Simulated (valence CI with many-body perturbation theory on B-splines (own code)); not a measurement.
From CI to CI+MBPT in Md LXX

Computed by valence CI with perturbative core correlation (CI+MBPT): four valence electrons over a frozen Dirac-Fock core [Ar] 3d10, radial functions for each j: 11 s, 11 p, 9 d, 7 f, 5 g, 2 h, 1 i, with the one-electron correlation potential Σ1 (screened to all orders), the two-electron term Σ2, the three-electron term Σ3, Breit, model QED; selected single and double excitations, second order for the rest (own B-spline code, finite nucleus).

The last digits are not significant, and no measured levels were compared; by estimate large intervals hold to a few tenths of a per cent, small ones and those within an open d or f shell to about a per cent.

Each rung adds one term. CI alone is the Dirac-Coulomb CI over the frozen core; QED comes last and gives the full result, which names the levels. Energies are above (4s^2 4p1/2^2) J=0 on the same rung, in eV.

Levels are named by their leading jj configuration (3d3/2^4 stands for four electrons in 3d with j = 3/2), which in mixed levels can hold well under half, so a name can repeat and another be missing. Letters in brackets count levels of one name in rising energy.

| Level | CI alone | + Σ1 | + Σ2 | + Σ3 | + Breit | Full |
| --- | --- | --- | --- | --- | --- | --- |
| (4s^2 4p1/2 4p3/2) J=1 | 520.9 | 521.5 | 522.0 | 522.0 | 516.3 | 516.5 |
| (4s^2 4p1/2 4p3/2) J=2 | 527.5 | 528.1 | 528.5 | 528.5 | 522.7 | 522.8 |
| (4s 4p1/2^2 4p3/2) J=2 | 697.4 | 697.8 | 698.2 | 698.3 | 696.3 | 692.3 |
| (4s 4p1/2^2 4p3/2) J=1 | 719.9 | 720.3 | 720.1 | 720.1 | 718.1 | 714.2 |
| (4s^2 4p1/2 4d3/2) J=2 | 775.1 | 775.4 | 775.6 | 775.6 | 769.3 | 768.3 |
| (4s^2 4p1/2 4d3/2) J=1 | 806.8 | 807.1 | 805.9 | 805.9 | 800.0 | 798.8 |
| (4s^2 4p1/2 4d5/2) J=2 | 894.6 | 895.0 | 894.5 | 894.5 | 886.8 | 885.9 |
| (4s^2 4p1/2 4d5/2) J=3 | 896.6 | 897.0 | 896.7 | 896.7 | 888.6 | 887.8 |
| (4s 4p1/2^2 4d3/2) J=1 | 953.3 | 953.3 | 953.4 | 953.5 | 951.3 | 946.0 |
| (4s 4p1/2^2 4d3/2) J=2 | 960.0 | 960.0 | 960.0 | 960.1 | 957.8 | 952.5 |
| (4s^2 4p3/2^2) J=2 | 1053.3 | 1054.6 | 1055.5 | 1055.5 | 1044.1 | 1044.4 |
| (4s^2 4p3/2^2) J=0 | 1067.6 | 1068.9 | 1069.6 | 1069.6 | 1058.4 | 1058.7 |
| (4s 4p1/2^2 4d5/2) J=3 | 1068.8 | 1069.0 | 1068.6 | 1068.7 | 1064.5 | 1059.5 |
| (4s 4p1/2^2 4d5/2) J=2 | 1081.5 | 1081.7 | 1081.1 | 1081.1 | 1077.2 | 1072.1 |
| (4s^2 4p1/2 4f5/2) J=3 | 1164.0 | 1164.3 | 1164.0 | 1163.9 | 1155.0 | 1153.9 |
| (4s^2 4p1/2 4f5/2) J=2 | 1174.2 | 1174.6 | 1174.1 | 1174.0 | 1165.3 | 1164.2 |
| (4s^2 4p1/2 4f7/2) J=3 | 1203.0 | 1203.5 | 1203.0 | 1202.9 | 1193.2 | 1192.2 |
| (4s^2 4p1/2 4f7/2) J=4 | 1203.7 | 1204.2 | 1203.9 | 1203.8 | 1193.7 | 1192.7 |
| (4s 4p1/2 4p3/2^2) J=2 [a] | 1209.8 | 1210.9 | 1212.0 | 1212.1 | 1204.6 | 1200.6 |

Question: How does the ionisation energy move along the ladder, and which term matters most?

Answer: CI alone 5593.9, + Σ1 5596.4, + Σ2 5597.1, + Σ3 5596.9, + Breit 5586.1, + QED 5585.3 eV. The largest step is Breit, -10.8 eV. NIST lists 5580 ± 50 eV (theoretical).

The run behind this needed 2.5 min of wall time on one thread of Intel Xeon 6975P-C (Granite Rapids). The host was shared with other jobs.
